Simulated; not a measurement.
Ideal-gas functions of `[CH3][V](=[NH])([F])[Cl]` at 800 K and 1 bar, from a frequency run at PBE0-D4/def2-TZVP.

Molar mass 135.45 g/mol, point group C1 (symmetry number 1), electronic degeneracy 1, moments of inertia 141.504, 238.127, 255.051 u Å². Harmonic wavenumbers (cm⁻¹, unscaled): 139, 150, 166, 193, 233, 253, 410, 459, 525, 570, 583, 716, 775, 1109, 1168, 1406, 1414, 3039, 3147, 3167, 3616.

Use S(trans) = R[1.5 ln M + 2.5 ln T − 1.1517]; rotational temperatures θ = 24.2544 K / I; S(rot) = R[ln(√π/σ · √(T³/θAθBθC)) + 1.5]; for each mode x = 1.438777 ν̃/T, S = R[x/(eˣ − 1) − ln(1 − e⁻ˣ)] and H = RT x/(eˣ − 1); 1 cm⁻¹ = 0.0119627 kJ/mol; R = 8.31446 J/(mol·K).

By hand: the entropy, in J/(mol·K).

Translation 190.6. Rotation: θ = 0.1714, 0.1019, 0.0951 K, giving 127.2. Vibration, mode by mode: 19.86, 19.23, 18.40, 17.15, 15.61, 14.93, 11.03, 10.14, 9.09, 8.46, 8.29, 6.76, 6.20, 3.83, 3.52, 2.51, 2.49, 0.23, 0.19, 0.19, 0.09, in all 178.2. Electronic 0.0. Sum 496.0 J/(mol·K).

By hand: H − E and G − E in kJ/mol, counted from the electronic energy.

Zero-point energy ½ × 23238 × 0.0119627 = 139.0; thermal vibration 67.6; translation, rotation and pV give 4 RT = 26.6. H − E = 233.2 kJ/mol, and G − E = 233.2 − 800 × 496.0/1000 = -163.6 kJ/mol.

Vibration gives 36 % of the entropy, 19.9 J/(mol·K) of it from the mode under 150 cm⁻¹: soft modes count most, and the harmonic formula is weakest for them. The sum counts one conformer and one mirror image; others add a mixing term.

Wall-clock times of runs on this molecule (9 atoms): PBE0-D4/def2-TZVP relaxation, 38 s; PBE0-D4/def2-TZVP vibrational analysis, 2.7 min. They ran on 4 threads of Arm Neoverse V1. The hosts were shared with other jobs. The program was a development build.
